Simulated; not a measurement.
Reactions of `CCCCCS`.

Gas-phase electronic energies from the program, PBE0-D4/def2-TZVP geometries. CBS: MP2 limit from def2 TZ/QZ plus the TZ coupled-cluster correction, frozen cores. This one scheme is used for every species. DFT in def2-TZVPP. B3LYP here is the variant with VWN-RPA as its local correlation; programs differ in this. def2 core potentials past Kr. For Te outer-core shells are correlated without core-valence functions, which leaves a few kJ/mol of doubt a bond. One conformer a species, not always the lowest.

| reaction | B3LYP-D4 (kcal/mol) |
| --- | --- |
| `CCCCCS` + H₂ → `CCCC` + CH₃SH | -14.2 |
| `CCCCCS` + H₂Te → `CC[TeH]` + `CCCS` | -1.2 |
| `CCCCCS` + `N#CCC#N` → `CCCCCC(C#N)C#N` + H₂S | -3.8 |
| `CCCCCS` + NH₃ → `NCCS` + `CCC` | 6.2 |
| `CCCCCS` + CH₄ → `CCCCS` + `CC` | 1.7 |
| `CCCCCS` + `NCS` → `NC(S)CS` + `CCCC` | -3.1 |
| `CCCCCS` + `CCOC(=O)CC` → `CCOC(=O)C(C)CC` + `CCCS` | -0.7 |
| `CCCCCS` + `[SiH3]BN[SiH3]` → `CN([SiH3])B[SiH3]` + `CCCCS` | 7.1 |
| `CCCCCS` + CH₃NH₂ → `CCCCNC` + CH₃SH | 5.0 |
| `CCCCCS` + `O[SiH3]` → `[SiH3]OCS` + `CCCC` | 9.8 |

Give the CCSD(T)/CBS values in the same order. (Best estimate.)

The program gave: -13.1, -1.6, -5.3, 7.9, 1.8, -3.3, -1.1, 7.4, 6.2, 12.6 kcal/mol.

Largest T1 diagnostic: 0.014, for `N#CCC#N`.

Wall times of runs on species here: PBE0-D4/def2-TZVP vibrational analysis (18 runs), 0.15 s to 4.7 min each. They ran on 2 to 4 threads of various AMD EPYC, Arm Neoverse and Intel Xeon processors (where recorded). Some shared hosts; development build.
